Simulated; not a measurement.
Results of a calculation; reference values are marked as such.
All-electron atom: Am74+ in [Ar] 3d3. Level of theory: scalar-relativistic Kohn-Sham, PBEsol, spin-polarised, spherical densities, finite nucleus; open shells are filled with parallel spins first (spin-orbit coupling, left out, can overturn this in heavy ions); Fermi nuclear charge, rms radius 5.9048 fm (a radial shooting solver on a logarithmic mesh with Libxc functionals).

Unscreened Slater integrals over Kohn-Sham orbitals (hartree). They are taken over the spin-up orbitals. Empty in this configuration: 4s.

| integral | value |
|---|---|
| F0(3d,3d) | 7.3342 |
| F2(3d,3d) | 3.7974 |
| F4(3d,3d) | 2.4583 |
| F0(3d,3p) | 6.8272 |
| F2(3d,3p) | 3.2718 |
| G1(3d,3p) | 3.4750 |
| G3(3d,3p) | 2.3345 |
| F0(3d,3s) | 6.9054 |
| G2(3d,3s) | 2.8627 |
| F0(3d,2p) | 9.2677 |
| F2(3d,2p) | 2.8204 |
| G1(3d,2p) | 2.6734 |
| G3(3d,2p) | 1.5385 |
| F0(3d,4s) | 4.3225 |
| G2(3d,4s) | 0.43550 |
| F0(3p,3p) | 6.5451 |
| F2(3p,3p) | 3.2514 |
| F0(3p,3s) | 6.5949 |
| G1(3p,3s) | 4.2929 |
| F0(3p,2p) | 8.6903 |
| F2(3p,2p) | 2.2338 |
| G0(3p,2p) | 0.90955 |
| G2(3p,2p) | 1.0034 |
| F0(3p,4s) | 4.2376 |
| G1(3p,4s) | 0.45584 |
| F0(3s,3s) | 6.6618 |
| F0(3s,2p) | 8.6901 |
| G1(3s,2p) | 0.92546 |
| F0(3s,4s) | 4.2533 |
| G0(3s,4s) | 0.35127 |
| F0(2p,2p) | 17.903 |
| F2(2p,2p) | 8.3956 |
| F0(2p,4s) | 4.9079 |
| G1(2p,4s) | 0.28259 |
| F0(4s,4s) | 3.4760 |

Derived for the open shells (J is the average intra-shell exchange parameter used in DFT+U). 3d: Racah B = F2/49 - 5 F4/441 = 0.04963 hartree, C = 35 F4/441 = 0.1951 hartree, C/B = 3.93, F4/F2 = 0.647, J = (F2 + F4)/14 = 0.4468 hartree.

Cost: the calculation behind this took 0.15 s of wall time on one thread (processor not recorded).
